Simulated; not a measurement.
Results of a calculation; reference values are marked as such.
Ra, 88 electrons, occupied as [Xe] 4f14 5d10 6s1.75 6p6 7s2 7p0.25 (fractional occupations, a model configuration).

Level of theory: Dirac Kohn-Sham, PBE, spin-unpolarised, spherical densities, point nucleus; open shells are shared between the two j in proportion to 2j + 1 (a radial shooting solver on a logarithmic mesh with Libxc functionals).

Energy parts (hartree):
part                       energy
total                 -25049.9589
kinetic                30050.6182
electron-nucleus      -64104.6187
Hartree                 9445.6653
exchange-correlation    -441.6238

Orbitals (lengths in bohr, moments of r in powers of bohr; <r^-3> diverges for s and p1/2; r(max) is where P^2 peaks; r(90%) holds 90 % of the orbital's charge):
orbital       occ.  eigenvalue (hartree)       <r^4>  r(90%)    r(max)  <r^-3>  small-component weight
1s1/2            2             -3822.850   2.468e-07  0.0268  0.008768       -                1.15e-01
2s1/2            2             -701.8445  0.00003427  0.0953   0.05186       -                2.69e-02
2p1/2            2             -675.6137  0.00001987  0.0829   0.03743       -                2.70e-02
2p3/2            4             -562.5476  0.00003509  0.0957   0.04586   30080                2.32e-02
3s1/2            2             -174.1010    0.001224   0.232    0.1461       -                9.16e-03
3p1/2            2             -162.2329    0.001048   0.224    0.1356       -                9.10e-03
3p3/2            4             -136.4941    0.001588   0.248    0.1525    7319                8.00e-03
3d3/2            4             -117.4627    0.001019   0.223    0.1177    1296                7.89e-03
3d5/2            6             -112.1284    0.001150   0.229    0.1223    1022                7.60e-03
4s1/2            2             -42.75298     0.02557   0.492    0.3264       -                3.26e-03
4p1/2            2             -37.48844     0.02641   0.497    0.3229       -                3.16e-03
4p3/2            4             -30.93620     0.03882   0.547    0.3561    1879                2.73e-03
4d3/2            4             -22.48246     0.04217   0.561    0.3450   308.2                2.52e-03
4d5/2            6             -21.26606     0.04705   0.576    0.3548   236.9                2.42e-03
4f5/2            6             -10.20166     0.05618   0.602    0.3060   56.29                2.07e-03
4f7/2            8              -9.89924     0.05937   0.610    0.3103   52.96                2.03e-03
5s1/2            2              -8.93415      0.5076    1.04    0.6897       -                9.84e-04
5p1/2            2              -6.97947      0.6330    1.10    0.7143       -                8.92e-04
5p3/2            4              -5.54258      0.9475    1.21    0.7868   409.4                7.53e-04
5d3/2            4              -2.71332       1.838    1.43    0.8677   52.71                5.67e-04
5d5/2            6              -2.50919       2.087    1.48    0.8929   39.91                5.37e-04
6s1/2         1.75              -1.32921       14.12    2.38     1.518       -                2.19e-04
6p1/2            2              -0.80918       25.04    2.75     1.683       -                1.68e-04
6p3/2            4              -0.59764       41.89    3.13     1.887   58.09                1.31e-04
7s1/2            2              -0.13677       871.1    6.70     3.992       -                2.78e-05
7p1/2    0.0833333              -0.05810        2797    8.98     5.069       -                1.52e-05
7p3/2     0.166667              -0.04253        4744    10.3     5.719   4.303                1.19e-05

The highest occupied level is 7p3/2 at -1.157 eV. The density falls to 0.001 e/bohr^3 at r = 5.60 bohr.

Time and hardware: the run behind this needed 0.25 s of wall time on one thread of Intel Xeon Platinum 8488C. The host was shared with other jobs, which can slow a run.
